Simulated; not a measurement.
Consider the formal exchange of groups at the Si–F bond: `F[Si](F)(Cl)Cl` + `C=CN=C` → `F[SiH](Cl)Cl` + `C=NC(=C)F`.

Calculated with an electronic-structure code (gas phase, PBE0-D4/def2-TZVP geometries, no zero-point term in ΔE). CCSD(T)/CBS is the MP2 limit (def2-TZVPP, def2-QZVPP) plus CCSD(T) − MP2 in def2-TZVPP, frozen cores. This one scheme is used for every species. DFT in def2-TZVPP. Each species was taken in one conformer, which may not be the lowest.

CCSD(T)/CBS gives +203.9 kJ/mol.

Question: Another level gave +194.4 kJ/mol. Which?
A. BHLYP-D4/def2-TZVPP
B. r2SCAN-D4/def2-TZVPP
C. PBE0/def2-TZVPP
D. r2SCAN0/def2-TZVPP

Answer: D. r2SCAN0 194.4, r2SCAN-D4 189.7, BHLYP-D4 198.8, PBE0 184.6 kJ/mol.

Question: What do rigid-rotor, harmonic-oscillator terms from PBE0-D4/def2-TZVP frequencies (298.15 K, 1 bar) make of the CCSD(T)/CBS value? (Estimate.)

Answer: the program gave: ΔZPE = -4.6 kJ/mol, ΔH = +198.3 kJ/mol, ΔS = 5 J/(mol·K), ΔG = +196.8 kJ/mol.

Largest T1 diagnostic among the species: 0.013.

Leaving LDA and LC-ωPBE aside and taking each functional with its dispersion term where it has one, the values, not all of them listed here, spread over 21.5 kJ/mol, from PBE-D4 to BHLYP-D4. LDA lies −4.0 kJ/mol from PBE without D4. From BLYP to BHLYP (50 % exact exchange), in def2-TZVPP and without D4, ΔE moves by +14.9 kJ/mol.

CCSD(T)/CBS has its own doubt, a few kJ/mol and more with outer-core shells, so smaller differences from it don't rank the levels.

Wall times of runs on species here (5 to 9 atoms): PBE-D4/def2-TZVPP single point (4 runs), 1.4 to 4.6 s each on 2 threads; PBE0-D4/def2-TZVP vibrational analysis (4 runs), 19 s to 3.1 min each on 2 threads, plus one NVIDIA H100 GPU for one of the runs. They ran on various AMD EPYC, Arm Neoverse and Intel Xeon processors (where recorded). Some hosts and some GPUs were shared with other jobs. The program was a development build.
